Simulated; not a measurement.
Program: an electronic-structure code. Geometries: PBE0-D4/def2-TZVP. ΔE: electronic, gas phase. CCSD(T)/CBS is the MP2 limit (def2-TZVPP, def2-QZVPP) plus CCSD(T) − MP2 in def2-TZVPP, frozen cores. This one scheme is used for every species. For Se outer-core shells are correlated without core-valence functions, which leaves a few kJ/mol of doubt a bond. Scalar relativity is left out up to krypton. One conformer a species, not always the lowest.

Consider the ligand exchange at the Si–C bond: `F[SiH2]C=S` + `OC[SeH]` → `F[SiH2]OC[SeH]` + `C=S`.

```csv
species,MP2/def2-TZVPP energy (Eh)
`F[SiH2]C=S`,-826.33272
`OC[SeH]`,-2515.62926
`F[SiH2]OC[SeH]`,-2905.11675
`C=S`,-436.88724
```

Work out ΔE.

ΔE = (-2905.11675) + (-436.88724) − (-826.33272) − (-2515.62926) = -0.04201 Eh = -110.3 kJ/mol. CCSD(T)/CBS gives -108.6 kJ/mol.

Largest T1 diagnostic among the species: 0.016.

From PBE to PBE0 (25 % exact exchange), in def2-TZVPP and without D4, ΔE moves by −6.5 kJ/mol. Leaving LDA and LC-ωPBE aside and taking each functional with its dispersion term where it has one, the values, not all of them listed here, spread over 23.7 kJ/mol, from BHLYP-D4 to PBE-D4. LDA lies −5.3 kJ/mol from PBE without D4. The D4 term adds −4.3 kJ/mol with B3LYP and −2.5 kJ/mol with PBE0; it sums over pairs of atoms, weighted by their polarisabilities, and B3LYP, whose exchange is more repulsive, gets the larger term.

B3LYP here is the variant with VWN-RPA as its local correlation; programs differ in this.

Wall times of runs on species here (4 to 10 atoms): PBE-D4/def2-TZVPP single point (4 runs), 0.7 to 2.5 s each on 2 to 4 threads; BHLYP-D4/def2-TZVPP single point (4 runs), 0.6 to 3.3 s each on 2 to 4 threads; CCSD(T)/def2-QZVPP single point, 19 s on 2 threads; PBE0-D4/def2-TZVP vibrational analysis (4 runs), 12 s to 2.2 min each on 2 to 4 threads. They ran on various Arm Neoverse and Intel Xeon processors. The hosts were shared, and the program was a development build.
